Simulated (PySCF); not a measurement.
Electrostatic solvation of a mixed set.

All values: PBE0/pcSseg-1 (PySCF, non-relativistic), each on one gas-phase PBE0-D3(BJ)/def2-SVP geometry that isn't relaxed in the solvent. The solvent is an IEF-PCM continuum (Bondi radii, 1.10 Å for H, scaled by 1.2). Only the electrostatic response of the medium enters. Spin–orbit coupling is left out although an atom past zinc is present.

Question: Order them by E(solvent) − E(gas) in chloroform (ε = 4.711), most negative first (kcal/mol).
A. `[CH3:1][C:2]1([C:3]([F:4])([F:5])[F:6])[CH2:7][GeH2:8][CH2:9]1` with C1–C2–C7–Ge8 137°, C2–C7–Ge8–C9 -11°, C7–Ge8–C9–C2 11°, C1–C2–C9–Ge8 -137°
B. `[CH2:1]=[C:2]([CH2:3][GeH3:4])[CH2:5][C:6]([F:7])([F:8])[F:9]` with C1–C2–C3–Ge4 99°, C1–C2–C5–C6 98°
C. `[F:1][C:2]([F:3])([F:4])[C@@H:5]1[CH2:6][CH2:7][GeH2:8][CH2:9]1` with C2–C5–C6–C7 -178°, C5–C6–C7–Ge8 37°, C6–C7–Ge8–C9 -13°, C7–Ge8–C9–C5 -13°

Answer: B (-2.4), C (-1.8), A (-1.6).

```tsv
SMILES	charge	ΔE (kcal/mol)	polarisation term (kcal/mol)	HOMO shift (eV)	dipole gas (D)	dipole solvent (D)	atoms
C=C([CH2][GeH3])CC(F)(F)F	0	-2.4	-2.6	+0.17	1.80	1.97	18
FC(F)(F)[C@@H]1C[CH2][GeH2][CH2]1	0	-1.8	-2.0	+0.24	2.16	2.42	18
CC1(C(F)(F)F)[CH2][GeH2][CH2]1	0	-1.6	-1.7	+0.17	2.16	2.56	18
```

The polarisation term is half the interaction of the solute with the induced surface charges.

Run times: 6 timed runs behind this (PBE0/pcSseg-1 NMR shielding; inputs of 18 atoms) needed 46 to 54 s of wall time each (median 51 s), on one thread of Arm Neoverse V1. The hosts were shared with other jobs, which can slow a run.
